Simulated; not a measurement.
CH$_{4}$Cl$_{3}$NTi, SMILES `C[NH][Ti]([Cl])([Cl])[Cl]`. The species carries charge 0 and has multiplicity 1.

```csv
atom,x (Å),y (Å),z (Å)
C1,-0.879,-0.906,0.773
N2,0.323,-0.123,0.588
Ti3,0.719,0.877,-0.891
Cl4,-0.900,2.341,-1.137
Cl5,0.714,-0.483,-2.615
Cl6,2.665,1.796,-0.524
H7,-1.525,-0.812,-0.102
H8,-0.643,-1.967,0.900
H9,-1.445,-0.560,1.643
H10,0.970,-0.164,1.367
```

Problem. List the harmonic frequencies (cm⁻¹, unscaled) at PBE0-D4/def2-TZVP. (An estimate is asked.)

Solution. The program gave: 63, 92, 100, 115, 116, 132, 203, 210, 394, 439, 506, 507, 677, 1033, 1107, 1118, 1346, 1450, 1476, 1495, 3029, 3094, 3126, 3566.

Problem. Is this a minimum?

Solution. Yes, all 24 modes are real.

Problem. Give the ideal-gas thermochemistry at 298.15 K and 1 bar (rigid rotor, harmonic oscillator; point group Cs, symmetry number 1).

Solution. Zero-point energy 151.9 kJ/mol; H(298) − E = 179.5 kJ/mol; entropy 418.4 J/(mol·K), of which translation 173.9, rotation 125.1, vibration 119.4; G(298) − E = 54.7 kJ/mol. Modes under 100 cm⁻¹ are hindered rotations or soft bends, so the harmonic entropy is rough.

Wall-clock times of runs on this molecule (10 atoms): PBE0-D4/def2-TZVP relaxation, 82 s; PBE0-D4/def2-TZVP vibrational analysis, 6.1 min. They ran on 4 threads of Arm Neoverse V2. The hosts were shared with other jobs. The program was a development build.
